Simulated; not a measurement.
Wavefunction ladder for C2H4GaNO (`O[C]1([GaH2])C=N1`)

```xyz
9

O     0.453   -0.762    1.405
C     0.188   -0.198    0.161
Ga   -1.595    0.627    0.017
C     1.292    0.059   -0.734
N     0.701   -0.999   -1.053
H     1.298   -1.225    1.374
H    -2.610    0.571    1.204
H    -1.913    1.325   -1.351
H     2.187    0.602   -1.023
```

Charge 0, multiplicity 1. Correlated methods include outer-core shells of Ga, which these sets cover unevenly. Scalar relativity is left out up to krypton. The geometry is a stationary point of PBE0-D4/def2-TZVP. It is one conformer, not always the lowest. Frozen core, restricted reference, the Gaussian-basis code of the program.

| basis | HF (Eh) | MP2 corr. |
| --- | --- | --- |
| def2-SVP | -2130.09855 | -0.82413 |
| def2-TZVPP | -2130.59372 | -0.98223 |
| def2-QZVPP | -2130.64368 | -1.28291 |

Task: Estimate the CCSD correlation energy and the (T) correction in each basis where they were run (hartree).

Result: 
```csv
basis,CCSD corr.,(T)
def2-SVP,-0.84068,-0.03092
def2-TZVPP,-0.99240,-0.04627
```

Wall-clock times of runs on this molecule (9 atoms): PBE0-D4/def2-SVP single point, 1.2 s; PBE0-D4/def2-QZVPP single point, 7.5 s; MP2/def2-QZVPP single point, 23 s; PBE0-D4/def2-TZVP relaxation, 2.2 min. They ran on 4 threads of Arm Neoverse V1. The hosts were shared with other jobs. The program was a development build.
